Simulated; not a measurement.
Question: Ac3+, configuration [Hg] 6p5 5f1 (not the ground configuration). Method: Dirac Kohn-Sham, LDA (Slater exchange, Perdew-Wang correlation), spin-unpolarised, spherical densities, point nucleus; open shells fill j = l - 1/2 first; computed with a radial shooting solver on a logarithmic mesh with Libxc functionals. Some entries of the table are withheld. Estimate them.

orbital,occ.,eigenvalue (eV),r(max) (bohr)
1s1/2,2,-106831.9,0.008608
2s1/2,2,-19718.65,0.05103
2p1/2,2,-18995.65,0.03672
2p3/2,4,-15747.53,0.04528
3s1/2,2,-4930.699,0.1439
3p1/2,2,-4602.480,(1)
3p3/2,4,-3860.884,(2)
3d3/2,4,-3334.319,0.1160
3d5/2,6,-3181.281,0.1206
4s1/2,2,-1239.135,(3)
4p1/2,2,-1093.006,(4)
4p3/2,4,-902.7766,(5)
4d3/2,4,-668.0305,0.3394
4d5/2,6,-632.7756,0.3492
4f5/2,6,-324.7910,0.2996
4f7/2,8,-315.9108,0.3039
5s1/2,2,-281.8057,0.6744
5p1/2,2,-226.7187,0.6970
5p3/2,4,-183.7824,0.7700
5d3/2,4,-103.7323,0.8447
5d5/2,6,-97.5529,0.8698
6s1/2,2,-61.3968,1.465
6p1/2,2,-46.0296,1.610
6p3/2,3,-39.0476,1.801
5f5/2,1,-20.4744,(6)
5f7/2,0,-19.9846,(7)

Answer: 
(1) 3p1/2 r(max) (bohr): 0.1334
(2) 3p3/2 r(max) (bohr): 0.1505
(3) 4s1/2 r(max) (bohr): 0.3209
(4) 4p1/2 r(max) (bohr): 0.3172
(5) 4p3/2 r(max) (bohr): 0.3510
(6) 5f5/2 r(max) (bohr): 1.250
(7) 5f7/2 r(max) (bohr): 1.278

The calculation behind this took 0.37 s on one thread (processor not recorded).
